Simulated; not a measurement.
A nudged elastic band was laid between two geometries of H$_{9}$NSi$_{3}$ (13 atoms, charge 0, multiplicity 1).

The calculation used RKS BLYP-D4/STO-3G.

```
movable images  : 5
climbing image  : yes
spring          : 5.0 eV/Å²
optimiser       : quadratic models (default)
start path      : through a guess of the saddle point
force threshold : 0.03 eV/Å
iteration limit : 60
end points      : relaxed
```

First end point:

```xyz
13
Properties=species:S:1:pos:R:3
N -1.143 2.479 -0.689
Si -0.819 0.695 -0.845
Si 0.680 0.051 0.732
Si 1.209 -2.147 0.589
H -1.661 2.618 0.239
H -1.919 2.707 -1.392
H -0.302 0.498 -2.193
H -2.029 -0.133 -0.750
H 0.130 0.326 2.053
H 1.891 0.851 0.617
H 1.789 -2.462 -0.708
H 0.026 -2.979 0.750
H 2.168 -2.541 1.610
```

Last end point:

```xyz
13
Properties=species:S:1:pos:R:3
N -1.581 2.335 -0.874
Si -0.989 0.620 -0.865
Si 0.589 0.051 0.686
Si 1.249 -2.114 0.579
H -1.917 2.560 0.118
H -0.720 2.967 -0.949
H -0.466 0.374 -2.203
H -2.173 -0.209 -0.680
H 0.076 0.328 2.023
H 1.755 0.913 0.529
H 1.816 -2.425 -0.725
H 0.126 -3.015 0.791
H 2.256 -2.420 1.584
```

Problem. What changes between the two ends?

Solution. No bond is made or broken. The height of N1 over the plane of its neighbours goes from -0.50 to 0.49 Å.

Problem. Give the energies along the band, and the barrier.

Solution. The forces met the threshold. The highest image is number 3 of 0 to 6, 0.145 eV above the first end and 0.188 eV above the last; the last end lies 0.043 eV below the first. A vibrational analysis at the climbing image gives one clearly imaginary mode, 394i cm⁻¹: a first-order saddle point. Limits of this set-up: minimal basis.

| image | path coordinate (Å) | energy (eV) | height of N1 over the plane of its neighbours (Å) |
| --- | --- | --- | --- |
| 0 | 0.00 | 0.000 | -0.50 |
| 1 | 0.37 | 0.008 | -0.50 |
| 2 | 0.75 | 0.053 | -0.41 |
| 3 | 1.12 | 0.145 | -0.05 |
| 4 | 1.46 | 0.054 | 0.31 |
| 5 | 1.80 | -0.030 | 0.47 |
| 6 | 2.14 | -0.043 | 0.49 |

Problem. What is the geometry of the highest image?

Solution. 
```xyz
13
Properties=species:S:1:pos:R:3
N -1.385 2.331 -0.679
Si -0.939 0.656 -0.783
Si 0.654 0.025 0.731
Si 1.250 -2.155 0.573
H -1.913 2.743 0.115
H -1.264 2.999 -1.465
H -0.456 0.456 -2.143
H -2.109 -0.208 -0.593
H 0.173 0.278 2.084
H 1.847 0.849 0.577
H 1.814 -2.457 -0.734
H 0.104 -3.033 0.761
H 2.245 -2.517 1.572
```

Problem. What are the harmonic wavenumbers there?

Solution. 394i, 33, 74, 98, 123, 234, 391, 470, 508, 563, 603, 631, 772, 822, 843, 894, 987, 1022, 1032, 1070, 1101, 1105, 1112, 1735, 2502, 2555, 2559, 2588, 2594, 2612, 2615, 3617, 3797 cm⁻¹.

The run took 4.5 min on 1 thread of Intel(R) Xeon(R) Processor @ 2.50GHz (Skylake/Cascade Lake), with other jobs on the host, peak memory 0.11 GiB.
